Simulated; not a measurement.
Start from `Brc1ccsc1` and change one element to get `Clc1ccsc1`.

PBE0-D4/def2-TZVP geometries, multiplicity 1.

Scalar relativity is left out up to krypton.

| property | `Brc1ccsc1` |
| --- | --- |
| HOMO–LUMO gap (ωB97M-V/def2-TZVPP) / eV | 10.28 |
| HOMO–LUMO gap (PBE/def2-TZVPP) / eV | 4.27 |
| ideal-gas entropy at 298 K and 1 bar (rigid rotor, harmonic PBE0-D4/def2-TZVP) / J/(mol·K) | 326 |
| HOMO energy (PBE0/def2-TZVPP) / eV | -6.91 |
| LUMO energy (ωB97M-V/def2-TZVPP) / eV | 1.31 |
| LUMO energy (B3LYP/def2-TZVPP) / eV | -0.92 |

What does the change do to each property? (Estimate.)

The calculation gave: 
| property | `Clc1ccsc1` | shift |
| --- | --- | --- |
| HOMO–LUMO gap (ωB97M-V/def2-TZVPP) / eV | 10.36 | 0.08 |
| HOMO–LUMO gap (PBE/def2-TZVPP) / eV | 4.32 | 0.05 |
| ideal-gas entropy at 298 K and 1 bar (rigid rotor, harmonic PBE0-D4/def2-TZVP) / J/(mol·K) | 314 | -12 |
| HOMO energy (PBE0/def2-TZVPP) / eV | -6.94 | -0.03 |
| LUMO energy (ωB97M-V/def2-TZVPP) / eV | 1.36 | 0.05 |
| LUMO energy (B3LYP/def2-TZVPP) / eV | -0.89 | 0.03 |

B3LYP here is the variant with VWN-RPA as its local correlation; programs differ in this.

Spin–orbit coupling is left out; it splits and shifts lone-pair levels of the heavy atoms by tenths of an eV.

Positive LUMOs are unbound, so they and the gaps depend on the basis.

Wall-clock times of runs on species here (9 atoms): PBE0-D4/def2-TZVPP single point (2 runs), 2.7 to 4.8 s each; B97M-V/def2-TZVPP single point (2 runs), 5 to 15 s each; PBE0-D4/def2-TZVP relaxation (2 runs), 16 to 46 s each; PBE0-D4/def2-TZVP vibrational analysis (2 runs), 1.8 to 3.9 min each. They ran on 4 threads of Arm Neoverse V1 or Intel Xeon Platinum 8581C. The hosts were shared with other jobs. The program was a development build.
